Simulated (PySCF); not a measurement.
C$_{4}$H$_{9}$ClSi$_{2}$ (SMILES C[SiH](C)C#C[SiH2]Cl), singlet, at a GFN2-xTB geometry, with bond 15-7 at 1.4 times its length.

Input for PySCF:
```python
from pyscf import gto, scf, mcscf, mrpt
import numpy

mol = gto.Mole()
mol.atom = '''
    Si    2.432236   -0.337354    0.634901
    Cl    2.319219    0.939882    2.204140
    C     0.771505   -0.406692   -0.170187
    C    -0.325174   -0.436954   -0.683719
    Si   -2.018549   -0.465305   -1.452270
    C    -2.419020    1.291938   -2.058188
    C    -3.258784   -1.017625   -0.121086
    H     2.788284   -1.659797    1.144243
    H     3.416550    0.183740   -0.310988
    H    -1.987359   -1.418379   -2.575055
    H    -3.403034    1.337716   -2.516609
    H    -1.695866    1.625262   -2.796592
    H    -2.403343    2.006033   -1.239278
    H    -4.271715   -1.049970   -0.512888
    H    -3.254016   -0.069209    1.068450
    H    -3.017623   -2.009199    0.250453
'''
mol.basis = 'sto-3g'
mol.charge = 0
mol.spin = 0
mol.verbose = 3
mol.build()

mf = scf.RHF(mol)
mf.kernel()
mc = mcscf.CASCI(mf, 6, 6)
mc.fix_spin_(ss=0.0)
mc.kernel()
occ = numpy.linalg.eigvalsh(mc.fcisolver.make_rdm1(mc.ci, mc.ncas, mc.nelecas))[::-1]
ss = mc.fcisolver.spin_square(mc.ci, mc.ncas, mc.nelecas)[0]
print('natural occupations', occ.round(4), ' <S^2>', round(ss, 4))
e2 = mrpt.NEVPT(mc).kernel()
print('E(NEVPT2) = %.10f' % (mc.e_tot + e2))
```

### Question
Predict the SCF-reference HOMO energy from CASCI(6,6)+NEVPT2/STO-3G (PySCF).

### Answer
-8.50 eV

### Question
Estimate the SCF-reference Mulliken (on the basis functions themselves) charges in atom order that CASCI(6,6)+NEVPT2/STO-3G returns for this input.

### Answer
Si1 0.87, Cl2 -0.39, C3 -0.28, C4 -0.26, Si5 0.85, C6 -0.36, C7 -0.30, H8 -0.12, H9 -0.12, H10 -0.15, H11 0.05, H12 0.06, H13 0.06, H14 0.05, H15 0.00, H16 0.05

### Question
Estimate the natural occupations of the active orbitals that CASCI(6,6)+NEVPT2/STO-3G returns for this input.

### Answer
2.00, 1.98, 1.96, 0.04, 0.02, 0.00

### Question
What nuclear repulsion energy does CASCI(6,6)+NEVPT2/STO-3G give?

### Answer
441.7543 Eh

### Question
Estimate the total energy that CASCI(6,6)+NEVPT2/STO-3G returns for this input.

### Answer
-1180.9744 Eh
